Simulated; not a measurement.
Si, 14 electrons, occupied as [He] 2s2 2p5 3s2 3p2 4p1 (not the ground configuration). Method: Dirac Kohn-Sham, HCTH/407, spin-unpolarised, spherical densities, finite nucleus; open shells fill j = l - 1/2 first; Fermi nuclear charge, rms radius 3.1224 fm; computed with a radial shooting solver on a logarithmic mesh with Libxc functionals.

Normalised radial functions P(r) = r R(r) (large component), r in bohr:

| r | 2p1/2 |
|---|---|
| 0.009632 | 0.0084 |
| 0.01285 | 0.0145 |
| 0.017 | 0.0243 |
| 0.02267 | 0.0412 |
| 0.03 | 0.0681 |
| 0.04001 | 0.1126 |
| 0.05294 | 0.1799 |
| 0.0706 | 0.2838 |
| 0.09417 | 0.4321 |
| 0.1246 | 0.6228 |
| 0.1662 | 0.8573 |
| 0.2199 | 1.0926 |
| 0.2933 | 1.2838 |
| 0.388 | 1.3481 |
| 0.5175 | 1.2353 |
| 0.6848 | 0.9611 |
| 0.9133 | 0.5988 |
| 1.208 | 0.2939 |
| 1.612 | 0.1029 |
| 2.133 | 0.0245 |
| 2.844 | 0.0032 |
| 3.763 | 0.0002 |
| 5.019 | 0.0000 |
| 6.641 | 0.0000 |
| 8.858 | 0.0000 |
| 11.72 | 0.0000 |
| 15.63 | 0.0000 |
| 20.68 | 0.0000 |
| 27.59 | 0.0000 |

2p1/2: eigenvalue -123.13 eV, 0 radial nodes, <r> = 0.511 bohr, 90 % of the charge inside 0.850 bohr.

Empty levels of this run are not shown, since the potential may be unsettled where no density lies.

Timing: the calculation behind this took 0.14 s of wall time on one thread (processor not recorded).
